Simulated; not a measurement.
The same hydrogenolysis along the group B, Al, Ga, In.

Gas-phase electronic energies from the program, PBE0-D4/def2-TZVP geometries. CBS: MP2 limit from def2 TZ/QZ plus the TZ coupled-cluster correction, frozen cores. Small cases extrapolate CCSD(T) itself. Functionals use def2-TZVPP. B3LYP here is the variant with VWN-RPA as its local correlation; programs differ in this. Elements past krypton have def2 core potentials. For Ga, In outer-core shells are correlated without core-valence functions, which leaves a few kJ/mol of doubt a bond. Scalar relativity is left out up to krypton. One conformer a species, not always the lowest.

```
                                          reaction  CCSD/CBS(def2) (kJ/mol)  B2PLYP (kJ/mol)  B3LYP-D4 (kJ/mol)
                       `CB(O)O` + H₂ → `OBO` + CH₄                      -36              -39                -36
`[CH3][Al]([OH])[OH]` + H₂ → `[OH][AlH][OH]` + CH₄                      -25              -27                -24
`[CH3][Ga]([OH])[OH]` + H₂ → `[OH][GaH][OH]` + CH₄                      -30              -35                -33
`[CH3][In]([OH])[OH]` + H₂ → `[OH][InH][OH]` + CH₄                      -40              -42                -43
```

(1) Give the CCSD(T)/CBS values in the same order. (An estimate is asked.)

Largest T1 diagnostic: 0.017, for `[OH][InH][OH]`.

Extrapolated directly: `CB(O)O` + H₂ → `OBO` + CH₄.

Answers

(1) The program gave: -32, -21, -26, -35 kJ/mol.

Wall-clock times of runs on species here (2 to 9 atoms): PBE0-D4/def2-TZVPP single point (10 runs), 0.05 to 4.9 s each; PBE0-D4/def2-TZVP vibrational analysis (9 runs), 0.15 s to 3.3 min each. They ran on 2 to 4 threads of various AMD EPYC, Arm Neoverse and Intel Xeon processors (where recorded). Some hosts were shared, and the program was a development build.
